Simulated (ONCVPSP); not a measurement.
## Varying the ONCV potential for thorium

Base potential:

* Element: thorium (Th)
* Generator: ONCVPSP 4.0.1
* Type: optimised norm-conserving Vanderbilt (ONCV)
* Functional: PBE
* Relativity: fully relativistic
* Frozen core: [Xe] 4f14
* Valence charge: 22
* Reference configuration: 5d10 6s2 6p6 6d2 7s2
* Partial waves: 6s+7s: rc 2.65 bohr, ncon 4, nbas 9, qcut 5.3 1/bohr, 2 projectors; 6p: rc 3.05 bohr, ncon 4, nbas 7, qcut 5 1/bohr, 1 projector; 5d+6d: rc 1.80 bohr, ncon 4, nbas 9, qcut 7.7 1/bohr, 2 projectors; f scattering state at 0.08 Ha: rc 2.75 bohr, ncon 4, nbas 7, qcut 3.6 1/bohr, 2 projectors, debl 3 Ha
* Local potential: polynomial inside 1.55 bohr (lpopt 5, dvloc0 4 Ha)
* Core correction: none

Open shells are filled in proportion to 2j + 1.

In the f channel the program set the typed energies aside and used -0.125, 2.875 Ha (j = l + 1/2; the other j can differ).

All-electron outer shells of the reference configuration (PBE, scalar-relativistic, ld1.x):

```json
{"shell": "5d", "level (eV)": "-90.90", "outermost node (bohr)": "0.44", "outermost maximum (bohr)": "0.83"}
{"shell": "6s", "level (eV)": "-45.89", "outermost node (bohr)": "0.81", "outermost maximum (bohr)": "1.42"}
{"shell": "6p", "level (eV)": "-23.33", "outermost node (bohr)": "0.93", "outermost maximum (bohr)": "1.67"}
{"shell": "7s", "level (eV)": "-4.41", "outermost node (bohr)": "1.82", "outermost maximum (bohr)": "3.53"}
{"shell": "6d", "level (eV)": "-3.08", "outermost node (bohr)": "1.13", "outermost maximum (bohr)": "2.43"}
```

Cutoffs, loose and tight: the cutoffs (Ha) at which the residual kinetic energy of the hardest occupied pseudo-wave falls to 1 and 0.1 mHa per electron. They do not see the model core or the augmentation charge, which bear on the density cutoff. Test errors are all-electron minus pseudo excitation energies from the reference, over the configurations 5d10 6s2 6p6 6d2 7s1; 5d10 6s2 6p6 6d2 7s0; 5d10 6s2 6p6 6d1 7s0; 5d10 6s2 6p6 6d2 7s0 7p1. A dash means not determined; rows that change the core or the reference have their own tests.

| change | outcome | cutoff, loose | cutoff, tight | bound ghosts | GHOST(+) flags above zero | largest test error (meV) |
| --- | --- | --- | --- | --- | --- | --- |
| base | generated, projector energies reset by the program | 27 Ha | 32 Ha | none | s | +340 |
| p: rc 2.08 | generated, projector energies reset by the program | 27 Ha | 32 Ha | none | s | +90 |
| p: rc 2.66 | generated, projector energies reset by the program | 27 Ha | 32 Ha | none | s | +215 |
| p: rc 3.1 | generated, projector energies reset by the program | 27 Ha | 32 Ha | none | s | +351 |
| p: rc 3.52 | generated, projector energies reset by the program | 27 Ha | 32 Ha | none | s | +411 |
| p: rc 4.44 | generated, projector energies reset by the program | 27 Ha | 32 Ha | none | s | +299 |

(1) What comes out with this change to the base: p: rc 3.88?

Results:

(1) outcome: generated, projector energies reset by the program; cutoff, loose: 27 Ha; cutoff, tight: 32 Ha; bound ghosts: none; GHOST(+) flags above zero: s; largest test error (meV): +460.

Reading the sweep of the p radius (base included, trends over the rows without a ghost): The loose cutoff stays near 27 Ha. The median size of the test errors (rows with all tests solved) is not monotonic: lowest 3.1 meV at 2.66 bohr, highest 10.2 meV at 3.88 bohr.

Cost: 7 timed runs behind this needed 10 to 12 s of wall time each (median 11 s), on one thread (processor not recorded).
